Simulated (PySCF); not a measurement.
## A survey of 19F NMR shifts

- GIAO PBE0/pcSseg-1 shieldings
- coordinates at the GFN2-xTB level
- run in PySCF 2.14
- relativity neglected, a single conformation, in vacuum, averaged over atoms made equivalent by symmetry, fast rotation or ring inversion

Shieldings were converted by a linear fit to measured shifts: 19F: δ = 146.13 − 0.903σ +14.6 on sp3 carbon (rms 6.0 ppm, 223 shifts, 7.0 ppm with the 5 outliers that the fit left out vs CFCl3, solution or neat liquid). A few per cent of atoms miss by over 2 rms, more outside the fitted compound classes.

Q: Give the 19F shifts of `CS/C(F)=C/F`, `C=C(F)/C=C\C(=O)O`, `COC1=C[C@H](F)C1=O`.

A: 
```tsv
compound	environment	δ (ppm)
[CH3:1][S:2]/[C:3]([F:4])=[CH:5]/[F:6]	F4: vinylic fluorine	-139.6
[CH3:1][S:2]/[C:3]([F:4])=[CH:5]/[F:6]	F6: vinylic fluorine	-164.9
C=C(F)/C=C\C(=O)O	vinylic fluorine	-100.2
COC1=C[C@H](F)C1=O	fluorine on an sp3 carbon	-172.1
```

Q: Order these by 19F shift, lowest first.
A. CNCC(C)(C)CF
B. O=COC1=CC[C@H]1F
C. CC(=S)C(F)F
D. C=C(F)/C=C\C(=O)O

A: A (-233.0 ppm, fluorine on an sp3 carbon), B (-178.4 ppm, fluorine on an sp3 carbon), C (-112.5 ppm, fluorine of a CF2 group), D (-100.2 ppm, vinylic fluorine).

Cost: 7 timed runs behind this (PBE0/pcSseg-1 NMR shielding; inputs of 10 to 22 atoms) took 12 to 42 s of wall time each (median 20 s), on one thread of various Arm Neoverse and Intel Xeon processors (where recorded). Some hosts were shared with other jobs, which can slow a run.
